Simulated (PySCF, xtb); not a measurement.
Sc2(mu-Cl)2(Cl)4 (Cl6Sc2), SMILES [Cl][Sc]([Cl])[Cl].[Cl][Sc]([Cl])[Cl] (of the two monomers; the molecule is their bridged dimer), neutral, multiplicity 1.

Harmonic wavenumbers (cm⁻¹) from GFN2-xTB (xtb) at its own minimum, in rising order: 15, 23, 25, 32, 37, 47, 54, 65, 92, 110, 176, 189, 208, 220, 328, 334, 365, 371.

Q: What does B3LYP-D3(BJ)/def2-SVP (PySCF) give at its own minimum? (An estimate is asked for; the answer gives what the named calculation found.)

A: 16, 43, 65, 67, 73, 79, 93, 97, 114, 156, 242, 274, 287, 329, 422, 449, 481, 488. Paired by order, the mean absolute difference is 60 cm⁻¹ and the zero-point energies are 3.8 and 5.4 kcal/mol.
